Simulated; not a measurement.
`[CH3][Ge][O][SiH3]` + `BC=O` → `[CH3][GeH]` + `O=CBO[SiH3]`  (redistribution)

Program: an electronic-structure code. Geometries: PBE0-D4/def2-TZVP. ΔE: electronic, gas phase. CBS: MP2 limit from def2 TZ/QZ plus the TZ coupled-cluster correction, frozen cores. Functionals use def2-TZVPP. For Ge outer-core shells are correlated without core-valence functions, which leaves a few kJ/mol of doubt a bond. Scalar relativity is left out up to krypton. Each species was taken in one conformer, which may not be the lowest.

`[CH3][Ge][O][SiH3]`:

Cartesian coordinates in Å:
```
C -0.299 -1.268 1.860
Ge 0.014 -1.436 -0.091
O 0.059 0.339 -0.383
Si 0.274 1.275 -1.712
H 0.533 -0.713 2.305
H -0.395 -2.235 2.355
H -1.207 -0.680 2.027
H 1.459 2.151 -1.516
H 0.488 0.440 -2.927
H -0.927 2.126 -1.919
```

`BC=O`:

```xyz
6

B    -0.725   -0.133   -0.164
C     0.695    0.078    0.386
O     1.208    0.423   -0.668
H    -0.995   -1.186   -0.652
H    -1.457    0.807   -0.225
H     1.274    0.011    1.323
```

`[CH3][GeH]`:

```xyz
6

C    -0.509    0.234    0.025
Ge    1.085   -0.519    0.945
H    -0.199    1.075   -0.606
H    -1.279    0.570    0.720
H    -0.932   -0.516   -0.652
H     1.834   -0.844   -0.432
```

`O=CBO[SiH3]`:

Z-matrix (Å, degrees):
```
Si
O 1 1.678
H 1 1.480 2 111.0
H 1 1.480 2 111.0 3 -126.6
H 1 1.485 2 103.4 3 116.7
B 2 1.332 1 134.2 3 63.2
C 6 1.614 2 116.4 1 0.0
H 6 1.198 2 120.4 1 -180.0
O 7 1.213 6 118.7 2 0.1
H 7 1.112 6 122.5 2 -179.9
```

Is it downhill or uphill in electronic energy at CCSD(T)/CBS, and by how much? (Best estimate.)

The program gave: Downhill: ΔE = -0.40 eV.

What do these levels give: revPBE-D4, r2SCAN-D4, PBE0-D4, r2SCAN0-D4, BLYP, CCSD/def2-TZVPP? (An estimate is asked.)

The calculation gave: revPBE-D4 -0.30, r2SCAN-D4 -0.30, PBE0-D4 -0.42, r2SCAN0-D4 -0.42, BLYP -0.26, CCSD/def2-TZVPP -0.48 eV.

What do rigid-rotor, harmonic-oscillator terms from PBE0-D4/def2-TZVP frequencies (298.15 K, 1 bar) make of the CCSD(T)/CBS value? (Best estimate.)

The program gave: ΔZPE = +0.02 eV, ΔH = -0.42 eV, ΔS = -31 J/(mol·K), ΔG = -0.32 eV.

Largest T1 diagnostic among the species: 0.021, so the coupled-cluster value is less sure than usual.

From PBE to PBE0 (25 % exact exchange), in def2-TZVPP and without D4, ΔE moves by −0.13 eV. Leaving LDA and LC-ωPBE aside and taking each functional with its dispersion term where it has one, the values, not all of them listed here, spread over 0.21 eV, from BHLYP-D4 to BLYP-D4. LDA lies −0.10 eV from PBE without D4. At CCSD(T), def2-SVP lies −0.29 eV from the extrapolated value and def2-TZVPP −0.03 eV.

Wall times of runs on species here (6 to 10 atoms): BLYP-D4/def2-TZVPP single point (4 runs), 0.9 to 4.7 s each on 2 to 4 threads; revPBE-D4/def2-TZVPP single point (4 runs), 0.95 to 3.6 s each on 2 to 4 threads; LC-wPBE/def2-TZVPP single point (4 runs), 1.2 to 5.5 s each on 2 to 4 threads; r2SCAN-D4/def2-TZVPP single point (4 runs), 2 to 8 s each on 2 to 4 threads; CCSD(T)/def2-TZVPP single point (4 runs), 5.5 s to 1.7 min each on 2 to 4 threads, plus one NVIDIA H100 GPU for one of the runs; PBE0-D4/def2-TZVP vibrational analysis (4 runs), 29 s to 7.9 min each on 2 to 4 threads. They ran on AMD EPYC 7R13 or Arm Neoverse V1 (where recorded). Some hosts and some GPUs were shared, so the times are rough. The program was a development build.
